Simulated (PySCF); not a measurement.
Correlation energy of Th²⁺ (thorium, charge +2)

[Rn] 5f1 6d1, one real determinant. Computed with PySCF 2.14 in ANO-RCC-VTZP, with scalar relativity by spin-free X2C-1e. Frozen: [Kr] 4d10 4f14; 28 electrons correlated.

| level | correlation energy (mhartree) |
| --- | --- |
| CCSD | -564.82 |
| (T) | -15.95 |
| CCSD(T) | -580.77 |

Diagnostics: T1 = 0.028, D1 = 0.2034, largest double amplitude 0.059.

The real determinant used has ⟨L²⟩ near 18 against 30 for a pure H term, so it mixes terms. Spin-orbit coupling, absent here, splits the open shell strongly.

Cost of the coupled-cluster step: 440 s of wall time on 1 thread of Neoverse-V2 (shared host), for 28 correlated electrons.

The reference is one real determinant that mixes LS terms of this configuration.
